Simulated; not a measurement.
Results of a calculation; reference values are marked as such.
All-electron atom: Ru in [Kr] 4d6 5s1 5p1 (not the ground configuration).

Level of theory: scalar-relativistic Kohn-Sham, PBE, spin-unpolarised, spherical densities, point nucleus (a radial shooting solver on a logarithmic mesh with Libxc functionals).

Energy parts (eV):
total: -123282.407
kinetic: 127487.646
electron-nucleus: -297195.272
Hartree: 50048.231
exchange-correlation: -3623.011

Orbitals (lengths in bohr, moments of r in powers of bohr; <r^-3> diverges for s and p1/2; r(90%) holds 90 % of the orbital's charge):
| orbital | occ. | eigenvalue (eV) | <r^-3> | r(90%) | <1/r> | <r> |
|---|---|---|---|---|---|---|
| 1s | 2 | -21942.61 | - | 0.0599 | 45.88 | 0.03344 |
| 2s | 2 | -3159.342 | - | 0.225 | 10.37 | 0.1457 |
| 2p | 6 | -2830.017 | 3000 | 0.207 | 10.06 | 0.1270 |
| 3s | 2 | -560.5796 | - | 0.594 | 3.595 | 0.4027 |
| 3p | 6 | -452.3581 | 514.8 | 0.608 | 3.423 | 0.4030 |
| 3d | 10 | -278.2651 | 69.36 | 0.611 | 3.195 | 0.3841 |
| 4s | 2 | -81.2729 | - | 1.48 | 1.348 | 1.016 |
| 4p | 6 | -51.1691 | 79.40 | 1.66 | 1.204 | 1.121 |
| 4d | 6 | -9.1549 | 5.841 | 2.55 | 0.8522 | 1.587 |
| 5s | 1 | -6.1757 | - | 4.68 | 0.4111 | 3.124 |
| 5p | 1 | -2.0984 | 3.829 | 6.89 | 0.2885 | 4.429 |

The highest occupied level is 5p at -2.098 eV. The density falls to 0.001 e/bohr^3 at r = 4.87 bohr.

The calculation behind this needed 0.13 s of wall time on one thread (processor not recorded).
